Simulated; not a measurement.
Tc III, 41 electrons, occupied as [Kr] 4d3 5d2 (not the ground configuration).

All-electron calculation, Dirac Kohn-Sham, LDA (Slater exchange, Perdew-Zunger correlation), spin-unpolarised, spherical densities, finite nucleus; open shells fill j = l - 1/2 first; Fermi nuclear charge, rms radius 4.4112 fm. Program: a radial shooting solver on a logarithmic mesh with Libxc functionals.

Energy parts (Ry):
| part | energy |
|---|---|
| total | -8559.13111 |
| kinetic | 8888.44490 |
| electron-nucleus | -20599.40595 |
| Hartree | 3397.76424 |
| exchange-correlation | -245.93429 |

Orbitals (lengths in bohr, moments of r in powers of bohr; <r^-3> diverges for s and p1/2; r(max) is where P^2 peaks):
\begin{tabular}{lrrrrrrr}
orbital & occ. & eigenvalue (Ry) & <r^4> & r(max) & <1/r> & <r^-3> & small-component weight \\ \hline
1s1/2 & 2 & -1533.310 & 6.543e-06 & 0.02231 & 44.66 & - & 2.46e-02 \\
2s1/2 & 2 & -220.8320 & 0.001200 & 0.1264 & 10.19 & - & 5.06e-03 \\
2p1/2 & 2 & -203.9628 & 0.0007926 & 0.09815 & 10.17 & - & 5.08e-03 \\
2p3/2 & 4 & -195.2860 & 0.0008923 & 0.1021 & 9.663 & 2591 & 4.90e-03 \\
3s1/2 & 2 & -40.38839 & 0.06080 & 0.3729 & 3.502 & - & 1.37e-03 \\
3p1/2 & 2 & -33.90049 & 0.06219 & 0.3596 & 3.406 & - & 1.31e-03 \\
3p3/2 & 4 & -32.44736 & 0.06860 & 0.3691 & 3.283 & 439.8 & 1.27e-03 \\
3d3/2 & 4 & -20.92508 & 0.06893 & 0.3092 & 3.102 & 65.04 & 1.15e-03 \\
3d5/2 & 6 & -20.64531 & 0.07114 & 0.3119 & 3.070 & 61.85 & 1.14e-03 \\
4s1/2 & 2 & -7.67575 & 2.274 & 0.9441 & 1.317 & - & 3.31e-04 \\
4p1/2 & 2 & -5.74039 & 3.241 & 0.9973 & 1.205 & - & 2.86e-04 \\
4p3/2 & 4 & -5.51019 & 3.566 & 1.021 & 1.169 & 69.87 & 2.74e-04 \\
4d3/2 & 3 & -2.58791 & 10.81 & 1.208 & 0.9032 & 6.624 & 1.74e-04 \\
4d5/2 & 0 & -2.56004 & 11.14 & 1.218 & 0.8954 & 6.279 & 1.72e-04 \\
5s1/2 & 0 & -1.88658 & 78.52 & 2.323 & 0.5124 & - & 7.12e-05 \\
5p1/2 & 0 & -1.42418 & 140.5 & 2.659 & 0.4415 & - & 5.50e-05 \\
5p3/2 & 0 & -1.38936 & 151.9 & 2.720 & 0.4314 & 10.61 & 5.31e-05 \\
5d3/2 & 2 & -0.78640 & 563.9 & 3.831 & 0.3107 & 0.9172 & 3.13e-05 \\
5d5/2 & 0 & -0.78252 & 573.5 & 3.851 & 0.3094 & 0.8772 & 3.11e-05 \\
4f5/2 & 0 & -0.56562 & 623.3 & 3.540 & 0.3033 & 0.07239 & 2.11e-05 \\
4f7/2 & 0 & -0.56548 & 624.1 & 3.542 & 0.3031 & 0.07207 & 2.11e-05 \\
6d3/2 & 0 & -0.35435 & 7348 & 7.956 & 0.1699 & 0.3537 & 1.38e-05 \\
6d5/2 & 0 & -0.35285 & 7455 & 7.986 & 0.1692 & 0.3380 & 1.37e-05 \\
\end{tabular}

The highest occupied level is 5d3/2 at -10.699 eV. The configuration is held as typed, so some empty levels lie below it. The density falls to 0.001 e/bohr^3 at r = 5.32 bohr. Summed over all electrons, <r^2> = 62.02 bohr^2, which gives a Langevin (diamagnetic) susceptibility term of -49.1 x 10^-6 cm^3/mol.

Cost: the calculation behind this took 0.15 s of wall time on one thread (processor not recorded).
